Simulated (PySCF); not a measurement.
A calculated (PBE, PySCF 2.14, aug-cc-pwCVTZ-DK3 with one added diffuse shell each of s, d, f type, scalar relativity by spin-free X2C-1e) atom or ion has these occupied shells.

```json
{"shell": "1s α", "electrons": "1", "orbital energy (eV)": "-98145.8", "rms radius, mean of both spins (bohr)": "0.0169"}
{"shell": "1s β", "electrons": "1", "orbital energy (eV)": "-98145.7", "rms radius, mean of both spins (bohr)": "0.0169"}
{"shell": "2s α", "electrons": "1", "orbital energy (eV)": "-17890.1", "rms radius, mean of both spins (bohr)": "0.0683"}
{"shell": "2s β", "electrons": "1", "orbital energy (eV)": "-17890.1", "rms radius, mean of both spins (bohr)": "0.0683"}
{"shell": "2p α", "electrons": "3", "orbital energy (eV)": "-15275.7", "rms radius, mean of both spins (bohr)": "0.0635"}
{"shell": "2p β", "electrons": "3", "orbital energy (eV)": "-15275.6", "rms radius, mean of both spins (bohr)": "0.0635"}
{"shell": "3s α", "electrons": "1", "orbital energy (eV)": "-4406.4", "rms radius, mean of both spins (bohr)": "0.174"}
{"shell": "3s β", "electrons": "1", "orbital energy (eV)": "-4406.4", "rms radius, mean of both spins (bohr)": "0.174"}
{"shell": "3p α", "electrons": "3", "orbital energy (eV)": "-3662.4", "rms radius, mean of both spins (bohr)": "0.178"}
{"shell": "3p β", "electrons": "3", "orbital energy (eV)": "-3662.4", "rms radius, mean of both spins (bohr)": "0.178"}
{"shell": "3d α", "electrons": "5", "orbital energy (eV)": "-2905.9", "rms radius, mean of both spins (bohr)": "0.163"}
{"shell": "3d β", "electrons": "5", "orbital energy (eV)": "-2905.8", "rms radius, mean of both spins (bohr)": "0.163"}
{"shell": "4s α", "electrons": "1", "orbital energy (eV)": "-1067.1", "rms radius, mean of both spins (bohr)": "0.379"}
{"shell": "4s β", "electrons": "1", "orbital energy (eV)": "-1067.0", "rms radius, mean of both spins (bohr)": "0.379"}
{"shell": "4p α", "electrons": "3", "orbital energy (eV)": "-821.60", "rms radius, mean of both spins (bohr)": "0.406"}
{"shell": "4p β", "electrons": "3", "orbital energy (eV)": "-821.52", "rms radius, mean of both spins (bohr)": "0.406"}
{"shell": "4d α", "electrons": "5", "orbital energy (eV)": "-539.79", "rms radius, mean of both spins (bohr)": "0.428"}
{"shell": "4d β", "electrons": "5", "orbital energy (eV)": "-539.70", "rms radius, mean of both spins (bohr)": "0.428"}
{"shell": "4f α", "electrons": "7", "orbital energy (eV)": "-238.34", "rms radius, mean of both spins (bohr)": "0.443"}
{"shell": "4f β", "electrons": "7", "orbital energy (eV)": "-238.24", "rms radius, mean of both spins (bohr)": "0.443"}
{"shell": "5s α", "electrons": "1", "orbital energy (eV)": "-222.19", "rms radius, mean of both spins (bohr)": "0.814"}
{"shell": "5s β", "electrons": "1", "orbital energy (eV)": "-222.01", "rms radius, mean of both spins (bohr)": "0.814"}
{"shell": "5p α", "electrons": "3", "orbital energy (eV)": "-150.02", "rms radius, mean of both spins (bohr)": "0.920"}
{"shell": "5p β", "electrons": "3", "orbital energy (eV)": "-149.80", "rms radius, mean of both spins (bohr)": "0.920"}
{"shell": "5d α", "electrons": "5", "orbital energy (eV)": "-67.613", "rms radius, mean of both spins (bohr)": "1.14"}
{"shell": "5d β", "electrons": "5", "orbital energy (eV)": "-67.128", "rms radius, mean of both spins (bohr)": "1.14"}
{"shell": "6s α", "electrons": "1", "orbital energy (eV)": "-41.994", "rms radius, mean of both spins (bohr)": "1.90"}
{"shell": "6p α", "electrons": "3", "orbital energy (eV)": "-26.410", "rms radius, mean of both spins (bohr)": "2.35"}
{"shell": "6p β", "electrons": "2", "orbital energy (eV)": "-24.995", "rms radius, mean of both spins (bohr)": "2.35"}
```

**Question.** Name the element and its charge.

**Answer.** Rn²⁺ (radon, charge +2), in [Xe] 4f14 5d10 6s1 6p5, high-spin 3P determinant (an excited configuration).
